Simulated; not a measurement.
Born–Oppenheimer molecular dynamics of Cl₃H₄NSi (9 atoms, charge 0, multiplicity 1). It starts from a rough guess of a transition structure, not a stationary point.

All numbers below come from an electronic-structure code, UHF/def2-SVP.

| Quantity | Value |
| --- | --- |
| ensemble | NVE (velocity Verlet) |
| time step | 0.5 fs |
| steps asked | 150 |
| starting velocities drawn for | 1000 K |
| seed | 672187 |

First frame:

```xyz
9
Properties=species:S:1:pos:R:3
Si -0.569 0.658 -0.161
H -1.071 -1.147 -0.048
Cl -1.198 0.739 -2.080
Cl -1.855 1.115 1.333
Cl 0.726 2.260 -0.081
H -0.159 -1.462 0.148
N 0.974 -0.742 0.243
H 1.462 -0.615 1.122
H 1.689 -0.807 -0.475
```

Question: What does the run give?

Answer: All steps were run.

- steps done: 150
- time covered: 75 fs
- mean temperature over the second half: 3538 K
- spread of the potential energy over the second half: 54.0 meV per atom
- mean potential energy of the second half above the start: -255.2 meV per atom

The conserved energy stayed within 0.35 meV per atom of its start (net change 0.098 meV per atom), so the integration is sound. The kinetic energy rose, since the run started high on the potential surface and went downhill. It ends in pieces (Cl3H2NSi + H2), so much of that is their flight and rotation, not heat. A run of 0.075 ps of so small a system gives no equilibrium averages. The orbitals were unrestricted but ended closed-shell.

Question: What happens to the structure?

Answer: The planned step would form Si1–N7, H2–H6 and break Si1–H2, H6–N7. These pairs go: Si1–N7 2.12 → 1.89 Å, H2–H6 0.98 → 0.74 Å, Si1–H2 1.88 → 10.46 Å, H6–N7 1.35 → 9.28 Å. In the last frame they stand as after the step (other bonds may differ from the relaxed reactants and products). It ends as Cl3H2NSi + H2. Pairs count as bonded within 1.25 times the sum of covalent radii (0.12 Å more for H–H). The details hang on the random start.

Question: How do temperature and energy run in time?

Answer: 
| time (fs) | T (K) | potential energy less start (eV) | conserved less start (meV/atom) |
| --- | --- | --- | --- |
| 0 | 1000 | 0.000 | 0.00 |
| 3.5 | 1089 | -0.081 | 0.04 |
| 7 | 1583 | -0.527 | 0.09 |
| 10.5 | 2418 | -1.283 | 0.00 |
| 14 | 2729 | -1.564 | 0.04 |
| 17.5 | 2839 | -1.665 | -0.13 |
| 21 | 2580 | -1.430 | 0.02 |
| 24.5 | 2928 | -1.743 | 0.17 |
| 28 | 3863 | -2.591 | -0.01 |
| 31.5 | 4023 | -2.735 | -0.05 |
| 35 | 3600 | -2.352 | 0.02 |
| 38.5 | 3624 | -2.376 | -0.19 |
| 42 | 3487 | -2.249 | 0.08 |
| 45.5 | 3805 | -2.536 | 0.19 |
| 49 | 4411 | -3.087 | -0.11 |
| 52.5 | 4413 | -3.091 | -0.34 |
| 56 | 3853 | -2.584 | -0.25 |
| 59.5 | 3274 | -2.057 | 0.06 |
| 63 | 3090 | -1.890 | 0.11 |
| 66.5 | 3336 | -2.115 | -0.12 |
| 70 | 3209 | -2.001 | -0.26 |
| 73.5 | 2504 | -1.361 | -0.02 |

Run time: 9.4 min on 2 threads of Arm Neoverse N1 (shared host), peak memory 0.33 GiB.
